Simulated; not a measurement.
BaF, charge +1, singlet, geometry from GFN2-xTB (such geometries of metal compounds can be far from the true shape) (core potentials on Ba).

Here is a job for the program.
Input:
```yaml
crystal:
  periodic: [false, false, false]
  atoms:
    - {symbol: Ba, position_ang: [-0.00000000, -0.00000000, -0.32543584]}
    - {symbol: F, position_ang: [0.00000000, 0.00000000, 2.02493413]}
basis:
  gaussian:
    orbitals: def2-SV_P_.json
hamiltonian:
  xc: b3lyp
total_charge: 1
```
The basis file holds def2-SV(P) in the JSON format of the Basis Set Exchange.

Problem. What total energy does B3LYP/def2-SV(P) run with an electronic-structure code give?

Solution. -125.1045 Eh

Problem. Give the number of basis functions at the level B3LYP/def2-SV(P).

Solution. 44
